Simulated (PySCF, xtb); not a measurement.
Al(H)(F)2(NH3) (AlF₂H₄N), SMILES N.[F][AlH][F] (of its parts, which are bonded in the computed structure), neutral, multiplicity 1.

GFN2-xTB (xtb) at its own geometry gives an orbital gap of 7.98 eV and a dipole moment of 6.19 D.

Geometry optimised at TPSSh-D3(BJ)/def2-SVP.

What does B3LYP/def2-TZVPD run with PySCF give? (Estimate from the structure and the level; the computed values follow.)

gap 7.29 eV (levels -8.40 and -1.11 eV), dipole 5.87 D.
